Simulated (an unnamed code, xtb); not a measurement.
## GaHNOP: which of two isomers lies lower

Structure X is `O=P[NH][Ga]`, a singlet and structure Y is `OP=[N][Ga]`, a singlet. Both are isolated molecules in the gas phase, relaxed with PBE0-D3(BJ)/def2-SVP; the shapes shown needn't be the lowest conformers.

X (Å):

```xyz
5

Ga   -0.1194   -2.6595   -0.0690
N     0.2758   -0.7939   -0.4302
O     0.0782    1.7967   -0.5282
P    -0.6257    0.5681   -0.0503
H     1.1489   -0.5627   -0.9210
```

Y (Å):

```csv
atom,x (Å),y (Å),z (Å)
Ga,-3.5095,0.8932,-0.5437
N,-2.2375,0.3867,0.7372
O,-0.7286,-1.0063,2.3260
P,-1.1255,0.5010,1.8035
H,-1.2612,-1.6794,1.8706
```

Energies in hartree; the thermal terms are from PBE0-D3(BJ)/def2-SVP harmonic frequencies (ideal gas, rigid rotor, one conformer each, 298.15 K, 1 atm) and include the zero-point energy:

```
                                X            Y
E, CCSD(T)/def2-TZVP  −2394.823539  −2394.811228
   zero-point energy      0.019034      0.019087
        H(298 K) − E      0.025141      0.025400
        G(298 K) − E     −0.011120     −0.011671
```

**Question.** Work out ΔE, ΔE₀, ΔH and ΔG for X → Y in kJ/mol (1 Eh = 2625.50 kJ/mol) and the equilibrium ratio [Y]/[X].

**Answer.** 1. ΔE = −2394.811228 − (−2394.823539) = +0.012311 Eh = +32.32 kJ/mol.
2. ΔE₀ = ΔE + ΔZPE = +0.012311 + (+0.000053) Eh = +32.46 kJ/mol.
3. ΔH = ΔE + (+0.000259) Eh = +33.00 kJ/mol.
4. ΔG = ΔE + (−0.000551) Eh = +30.88 kJ/mol, so ΔS = (ΔH − ΔG)/T = +7.1 J/(mol K).
5. kT = 0.9442 mEh, so K = [Y]/[X] = exp(−ΔG/kT) = exp(−12.45) ≈ 3.9 × 10^−6.

Structure X is favoured at this temperature. An error of 4 kJ/mol in ΔG would change K by a factor of 5. HF/STO-3G gave ΔE the other sign. Mirror images and further conformers aren't counted.

As drawn, Y has 1 O–P, 1 N=P, 1 O–H in place of 1 O=P, 1 N–P, 1 N–H.

Other levels gave ΔE = +65.6 (GFN2-xTB); −68.7 (HF/STO-3G, GFN2-xTB geometries); +13.8 (r2SCAN-D4/def2-SVP, GFN2-xTB geometries); +23.6 (PBE0-D3(BJ)/def2-SVP); +28.8 (HF/def2-TZVP); +31.8 (MP2/def2-TZVP) kJ/mol. The correlated steps freeze 16 core orbitals; the filled d shell of Ga is correlated, in a basis made for valence electrons. Programs: unnamed code, xtb 6.7.1.

Wall time of the runs with 5 atoms in the input: unnamed code (10 runs), 0.64 to 39 s each. They ran on 2 threads of Arm Neoverse V1. The hosts were shared with other jobs. The unnamed code was a development build.
